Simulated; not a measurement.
Reactions of C$_{3}$H$_{8}$S$_{2}$ (`CCSCS`).

Program: an electronic-structure code. Geometries: PBE0-D4/def2-TZVP. ΔE: electronic, gas phase. CCSD(T)/CBS is the MP2 limit (def2-TZVPP, def2-QZVPP) plus CCSD(T) − MP2 in def2-TZVPP, frozen cores. This one scheme is used for every species. Functionals use def2-TZVPP. Each species was taken in one conformer, which may not be the lowest.

```
                                         reaction  CCSD/CBS(def2) (kcal/mol)  ωB97X-V (kcal/mol)  r2SCAN-D4 (kcal/mol)
                `CCSCS` + `NBO` → `OBNCS` + `CCS`                        6.5                 5.3                   5.6
                `CCSCS` + `C=N` → `C=NCS` + `CCS`                        1.1                 0.4                   0.1
    `CCSCS` + `NC(O)(O)F` → `COC(N)(O)F` + `CSCS`                       10.3                 8.8                   9.0
`CCSCS` + `O[SiH]1C=N1` → `CO[SiH]1C=N1` + `CSCS`                       13.9                12.2                  12.3
```

(1) Give the CCSD(T)/CBS values in the same order. (Estimate.)

Largest T1 diagnostic: 0.014, for `O[SiH]1C=N1`.

Results:

(1) The program gave: 6.5, 1.4, 10.2, 14.0 kcal/mol.

Wall-clock times of runs on species here (5 to 13 atoms): PBE0-D4/def2-TZVPP single point (11 runs), 0.8 to 5.5 s each; CCSD(T)/def2-TZVPP single point (11 runs), 2.5 s to 5.4 min each. They ran on 2 to 4 threads of various AMD EPYC, Arm Neoverse and Intel Xeon processors (where recorded). Some hosts were shared with other jobs. The program was a development build.
